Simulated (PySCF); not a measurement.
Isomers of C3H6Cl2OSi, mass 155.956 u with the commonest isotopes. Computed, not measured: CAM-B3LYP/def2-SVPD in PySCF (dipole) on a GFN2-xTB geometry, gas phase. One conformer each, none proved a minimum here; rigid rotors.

**Question.** Order these by radius of gyration √(Σ m r²/M), largest first.
A. `[CH2:1]=[CH:2][Si:3]([Cl:4])([Cl:5])[O:6][CH3:7]` with C1–C2–Si3–Cl4 -98°, C2–Si3–O6–C7 71°
B. `[O:1]=[CH:2][CH2:3][SiH2:4][CH:5]([Cl:6])[Cl:7]` with O1–C2–C3–Si4 -1°, C2–C3–Si4–C5 -63°, C3–Si4–C5–Cl6 -54°
C. `[CH2:1]=[C:2]([CH3:3])[O:4][SiH:5]([Cl:6])[Cl:7]` with C1–C2–O4–Si5 4°, C2–O4–Si5–Cl6 178°
D. `[CH3:1][C:2]([Cl:3])([Cl:4])[SiH2:5][CH:6]=[O:7]` with C1–C2–Si5–C6 55°, C2–Si5–C6–O7 -30°

**Answer.** C (2.150 Å), B (2.126 Å), D (2.029 Å), A (1.991 Å).

**Question.** Order these by rotational constant C, largest first.
A. `[O:1]=[CH:2][CH2:3][SiH2:4][CH:5]([Cl:6])[Cl:7]` with O1–C2–C3–Si4 -1°, C2–C3–Si4–C5 -63°, C3–Si4–C5–Cl6 -54°
B. `[CH2:1]=[CH:2][Si:3]([Cl:4])([Cl:5])[O:6][CH3:7]` with C1–C2–Si3–Cl4 -98°, C2–Si3–O6–C7 71°
C. `[CH2:1]=[C:2]([CH3:3])[O:4][SiH:5]([Cl:6])[Cl:7]` with C1–C2–O4–Si5 4°, C2–O4–Si5–Cl6 178°
D. `[CH3:1][C:2]([Cl:3])([Cl:4])[SiH2:5][CH:6]=[O:7]` with C1–C2–Si5–C6 55°, C2–Si5–C6–O7 -30°

**Answer.** B (1086 MHz), D (913.4 MHz), A (807.6 MHz), C (732.1 MHz).

**Question.** Order these by out-of-plane moment Σ m c² = (Ia + Ib − Ic)/2, smallest first.
A. `[CH3:1][C:2]([Cl:3])([Cl:4])[SiH2:5][CH:6]=[O:7]` with C1–C2–Si5–C6 55°, C2–Si5–C6–O7 -30°
B. `[CH2:1]=[CH:2][Si:3]([Cl:4])([Cl:5])[O:6][CH3:7]` with C1–C2–Si3–Cl4 -98°, C2–Si3–O6–C7 71°
C. `[CH2:1]=[C:2]([CH3:3])[O:4][SiH:5]([Cl:6])[Cl:7]` with C1–C2–O4–Si5 4°, C2–O4–Si5–Cl6 178°
D. `[O:1]=[CH:2][CH2:3][SiH2:4][CH:5]([Cl:6])[Cl:7]` with O1–C2–C3–Si4 -1°, C2–C3–Si4–C5 -63°, C3–Si4–C5–Cl6 -54°

**Answer.** C (30.76 u·Å²), D (79.27 u·Å²), A (88.44 u·Å²), B (152.71 u·Å²).

```tsv
SMILES	point group	Ia (u·Å²)	Ib (u·Å²)	Ic (u·Å²)	κ	μa (D)	μb (D)	μc (D)
C=C(C)O[SiH](Cl)Cl	C1	253.41	498.47	690.36	-0.55	1.59	0.06	0.58
O=CC[SiH2]C(Cl)Cl	C1	236.62	547.67	625.76	-0.83	2.99	0.62	1.77
CC(Cl)(Cl)[SiH2]C=O	C1	240.55	489.65	553.32	-0.80	0.81	1.88	0.55
C=C[Si](Cl)(Cl)OC	C1	374.41	396.53	465.51	0.43	2.64	0.33	0.35
```

Timing: 4 timed runs behind this (TDDFT CAM-B3LYP/def2-SVPD; inputs of 13 atoms) took 51 to 86 s of wall time each, on one thread of Arm Neoverse N1 or Arm Neoverse V1. The hosts were shared, so the times are rough.
